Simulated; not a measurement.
Reaction (formal exchange of groups at a C–O bond): `COC=O` + `[CH3][Mg][F]` → `C[CH2][Mg][F]` + `O=CO`

Computed with an electronic-structure code on PBE0-D4/def2-TZVP structures; ΔE is electronic, products minus reactants. CBS: MP2 limit from def2 TZ/QZ plus the TZ coupled-cluster correction, frozen cores. This one scheme is used for every species. Functionals use def2-TZVPP. HSE06 is defined as in plane-wave codes. For Mg outer-core shells are correlated without core-valence functions, which leaves a few kJ/mol of doubt a bond. Each species was taken in one conformer, which may not be the lowest.

**Question.** Is it downhill or uphill in electronic energy at CCSD(T)/CBS, and by how much? (Best estimate.)

**Answer.** The program gave: Downhill: ΔE = -17.0 kJ/mol.

**Question.** What do these levels give: PBE-D4, PBE0-D4, PBE, revPBE, BLYP, r2SCAN, HSE06, CAM-B3LYP, HF/def2-TZVPP, CCSD/def2-TZVPP, SCS-MP2/def2-QZVPP, HF/CBS(def2)? (Estimate.)

**Answer.** Computed: PBE-D4 -18.3, PBE0-D4 -19.0, PBE -18.2, revPBE -19.1, BLYP -12.5, r2SCAN -12.9, HSE06 -19.0, CAM-B3LYP -11.4, HF/def2-TZVPP -9.3, CCSD/def2-TZVPP -16.8, SCS-MP2/def2-QZVPP -17.2, HF/CBS(def2) -8.5 kJ/mol.

Largest T1 diagnostic among the species: 0.016.

In def2-TZVPP, CCSD(T) changes the Hartree–Fock value by −7.2 kJ/mol (the triples alone add +0.2 kJ/mol) and MP2 changes it by −10.8 kJ/mol. Leaving LDA and LC-ωPBE aside and taking each functional with its dispersion term where it has one, the values, not all of them listed here, spread over 7.7 kJ/mol, from PBE-QIDH to CAM-B3LYP-D4.

Wall-clock times of runs on species here (5 to 9 atoms): LC-wPBE/def2-TZVPP single point (2 runs), 0.85 to 1.6 s each on 2 to 4 threads; CAM-B3LYP-D4/def2-TZVPP single point (4 runs), 0.95 to 3.2 s each on 2 to 4 threads; MP2/def2-QZVPP single point (2 runs), 12 to 17 s each on 2 threads; CCSD(T)/def2-QZVPP single point (2 runs), 50 s to 8 min each on 2 to 4 threads. They ran on AMD EPYC or Arm Neoverse V1 (where recorded). Some hosts were shared, so the times are rough. The program was a development build.
